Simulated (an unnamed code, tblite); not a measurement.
Spin states of the cluster HfSi5 (the lowest singlet isomer of a short search), each relaxed with PBE0-D4/def2-SVP in the unnamed code. Electronic energies in the gas phase.

In the def2 sets Hf takes a core potential; there is no spin–orbit coupling. The xTB rows come from tblite. The structure comes from a short search, and lower isomers may exist.

Singlet geometry (Cs within 0.1 Å):

```xyz
6

Hf    0.019   -0.178    1.973
Si    0.205    1.262   -0.231
Si    2.124    0.004    0.545
Si   -1.790   -0.068    0.240
Si   -0.826    0.167   -2.073
Si    0.268   -1.187   -0.454
```

Triplet geometry (Cs within 0.1 Å):

```xyz
6

Hf    0.9079   -0.5611    1.7479
Si    0.0216   -1.1239   -0.7437
Si   -1.5944   -0.9898    0.9982
Si    1.6245    0.6991   -0.3798
Si   -0.2737    0.8666   -1.9631
Si   -0.6859    1.1092    0.3406
```

Quintet geometry:

Cartesian coordinates in Å:
```
Hf -0.967 -1.620 -1.101
Si -0.639 0.416 1.240
Si 0.266 -1.783 1.163
Si -0.571 0.967 -1.341
Si 0.617 2.178 0.260
Si 1.294 -0.158 -0.221
```

Only these spin states were relaxed.

```csv
level,triplet − singlet (kcal/mol),quintet − singlet (kcal/mol),lowest of these
GFN2-xTB,-2.7,0.1,triplet
PBE-D4/def2-TZVP,15.0,50.2,singlet
revPBE-D4/def2-TZVP,14.3,48.4,singlet
BLYP-D4/def2-TZVP,14.1,48.9,singlet
r2SCAN-D4/def2-TZVP,12.4,47.2,singlet
PBE0-D4/def2-TZVP,14.0,49.2,singlet
```

| state | donor atoms | mean metal–ligand distance (Å) | range (Å) | Mulliken spin on the metal (PBE0) |
| --- | --- | --- | --- | --- |
| singlet | 4 | 2.585 | 2.51–2.64 | 0 |
| triplet | 4 | 2.657 | 2.57–2.70 | 1.39 |
| quintet | 4 | 2.791 | 2.58–3.12 | 2.25 |

⟨S²⟩ at PBE0-D4/def2-TZVP: singlet 0.00 (pure 0.00), triplet 2.02 (pure 2.00), quintet 6.03 (pure 6.00).

Change of the quintet − singlet gap on mixing in exact exchange, in kcal/mol: PBE to PBE0 (25 % exact exchange) -1.0.

The xTB methods have no spin-polarisation term.

Run times on Arm Neoverse V2: BLYP-D4/def2-TZVP single point in the unnamed code (3 runs), 3.5 to 7.5 s each on 4 threads; PBE0-D4/def2-TZVP single point in the unnamed code (3 runs), 5.5 to 24 s each on 4 threads; PBE0-D4/def2-SVP relaxation in the unnamed code (3 runs), 22 to 82 s each on 4 threads. Each time covers all that its run computed. The hosts were shared with other jobs. The unnamed code was a development build.
